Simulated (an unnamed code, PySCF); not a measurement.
Species: GaF, net charge 0, triplet state. SMILES: [F][Ga]
Coordinates optimised at B3LYP-D3(BJ)/def2-TZVP (unnamed code):
```
F
Ga 1 1.7815
```
Charge 0, spin multiplicity 3.

Property: vertical ionisation energy (to the doublet state of charge +1; each state is the SCF solution reached for its spin), in eV. Correlated levels leave the core frozen; radicals and triplets are spin-unrestricted; no spin-orbit term is included. The frozen core is the preceding noble-gas configuration, with the filled d and f shells of earlier blocks. No relativistic terms. CBS(X,Y): correlation extrapolated as X^-3; Hartree-Fock from the larger set.

| level | program | vertical ionisation energy (eV) | minus last row |
|---|---|---|---|
| BHLYP/def2-TZVPD | unnamed code | 6.50 | -0.05 |
| CAM-B3LYP/def2-TZVPD | unnamed code | 6.58 | 0.03 |
| CCSD/def2-TZVPPD | unnamed code | 6.51 | -0.04 |
| CCSD/aug-cc-pVQZ | unnamed code | 6.55 | 0.00 |
| CCSD/CBS(aug-cc-pVTZ,aug-cc-pVQZ) | unnamed code | 6.56 | 0.01 |
| CCSD(T)/aug-cc-pVDZ | unnamed code | 6.47 | -0.08 |
| CCSD(T)/def2-TZVPPD | unnamed code | 6.49 | -0.06 |
| CCSD(T)/def2-QZVPPD | unnamed code | 6.53 | -0.02 |
| CCSD(T)/CBS(def2-TZVPPD,def2-QZVPPD) | unnamed code | 6.54 | -0.01 |
| CCSD(T)/CBS(aug-cc-pVTZ,aug-cc-pVQZ) | unnamed code | 6.55 | 0.00 |

For comparison, minus the highest occupied orbital energy (PySCF): 3.76 eV at TPSSh/def2-TZVPD, 3.60 eV at r2SCAN/def2-TZVPD, 4.23 eV at PW6B95/def2-TZVPD.
